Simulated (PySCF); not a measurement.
Isomers of C3H10F2N2Si.

All values: CAM-B3LYP/def2-SVPD (PySCF) at GFN2-xTB geometries, gas phase, one conformer each. Core orbitals are frozen in the response; Δα² is half the sum of the squared differences of the principal polarisabilities.

Task: Rank by HOMO energy, highest first.
A. `[CH3:1][N:2]([CH3:3])[Si@@H:4]([NH2:5])[CH:6]([F:7])[F:8]` with C1–N2–Si4–N5 81°, N2–Si4–N5–H 151° and -61°, N2–Si4–C6–F7 169°
B. `[NH2:1][SiH2:2][NH:3][CH2:4][CH2:5][CH:6]([F:7])[F:8]` with H–N1–Si2–N3 -49° and 177°, N1–Si2–N3–C4 -179°, Si2–N3–C4–C5 81°, N3–C4–C5–C6 -178°, C4–C5–C6–F7 -59°
C. `[CH3:1][C@@H:2]([F:3])[Si:4]([NH2:5])([NH2:6])[CH2:7][F:8]` with C1–C2–Si4–N5 58°, C2–Si4–N5–H 158° and -64°, C2–Si4–N6–H -37° and -175°, C2–Si4–C7–F8 177°
D. `[NH2:1][SiH:2]([NH2:3])[C@H:4]([F:5])[CH2:6][CH2:7][F:8]` with H–N1–Si2–N3 -165° and 56°, N1–Si2–N3–H 50° and -88°, N1–Si2–C4–F5 47°, Si2–C4–C6–C7 58°, C4–C6–C7–F8 -80°

Result: A (-8.04 eV), B (-8.29 eV), D (-8.58 eV), C (-8.78 eV).

All values together:

```json
{"SMILES": "CN(C)[Si@@H](N)C(F)F", "μ (D)": "2.73", "HOMO (eV)": "-8.04", "LUMO (eV)": "0.98", "α (Å³)": "11.79", "Δα (Å³)": "1.83"}
{"SMILES": "CN[Si@H](N)CC(F)F", "μ (D)": "3.19", "HOMO (eV)": "-8.25", "LUMO (eV)": "1.01", "α (Å³)": "11.78", "Δα (Å³)": "2.15"}
{"SMILES": "N[SiH](N)[C@H](F)CCF", "μ (D)": "1.12", "HOMO (eV)": "-8.58", "LUMO (eV)": "1.06", "α (Å³)": "11.64", "Δα (Å³)": "1.92"}
{"SMILES": "CN[Si](F)(F)N(C)C", "μ (D)": "2.89", "HOMO (eV)": "-8.28", "LUMO (eV)": "1.02", "α (Å³)": "11.12", "Δα (Å³)": "3.12"}
{"SMILES": "NC[C@H]([SiH2]N)C(F)F", "μ (D)": "1.15", "HOMO (eV)": "-8.51", "LUMO (eV)": "1.01", "α (Å³)": "11.83", "Δα (Å³)": "1.83"}
{"SMILES": "C[C@@H](F)[Si](N)(N)CF", "μ (D)": "1.58", "HOMO (eV)": "-8.78", "LUMO (eV)": "0.89", "α (Å³)": "11.62", "Δα (Å³)": "1.49"}
{"SMILES": "N[SiH2]NCCC(F)F", "μ (D)": "2.35", "HOMO (eV)": "-8.29", "LUMO (eV)": "1.08", "α (Å³)": "11.87", "Δα (Å³)": "3.04"}
```

Conformers: `[CH3:1][N:2]([CH3:3])[Si@@H:4]([NH2:5])[CH:6]([F:7])[F:8]` with C1–N2–Si4–N5 81°, N2–Si4–N5–H 151° and -61°, N2–Si4–C6–F7 169°; `[CH3:1][NH:2][Si@H:3]([NH2:4])[CH2:5][CH:6]([F:7])[F:8]` with C1–N2–Si3–N4 -75°, N2–Si3–N4–H -177° and 44°, N2–Si3–C5–C6 48°, Si3–C5–C6–F7 -71°; `[NH2:1][SiH:2]([NH2:3])[C@H:4]([F:5])[CH2:6][CH2:7][F:8]` with H–N1–Si2–N3 -165° and 56°, N1–Si2–N3–H 50° and -88°, N1–Si2–C4–F5 47°, Si2–C4–C6–C7 58°, C4–C6–C7–F8 -80°; `[CH3:1][NH:2][Si:3]([F:4])([F:5])[N:6]([CH3:7])[CH3:8]` with C1–N2–Si3–F4 -79°, N2–Si3–N6–C7 -43°; `[NH2:1][CH2:2][C@H:3]([SiH2:4][NH2:5])[CH:6]([F:7])[F:8]` with H–N1–C2–C3 56° and -63°, N1–C2–C3–Si4 55°, C2–C3–Si4–N5 157°, C3–Si4–N5–H -176° and 45°, C2–C3–C6–F7 74°; `[CH3:1][C@@H:2]([F:3])[Si:4]([NH2:5])([NH2:6])[CH2:7][F:8]` with C1–C2–Si4–N5 58°, C2–Si4–N5–H 158° and -64°, C2–Si4–N6–H -37° and -175°, C2–Si4–C7–F8 177°; `[NH2:1][SiH2:2][NH:3][CH2:4][CH2:5][CH:6]([F:7])[F:8]` with H–N1–Si2–N3 -49° and 177°, N1–Si2–N3–C4 -179°, Si2–N3–C4–C5 81°, N3–C4–C5–C6 -178°, C4–C5–C6–F7 -59°.

Time and hardware: 7 timed runs behind this (TDDFT CAM-B3LYP/def2-SVPD; inputs of 18 atoms) needed 1.9 to 2.4 min of wall time each (median 2.1 min), on one thread of Arm Neoverse N1. The hosts were shared with other jobs, which can slow a run.
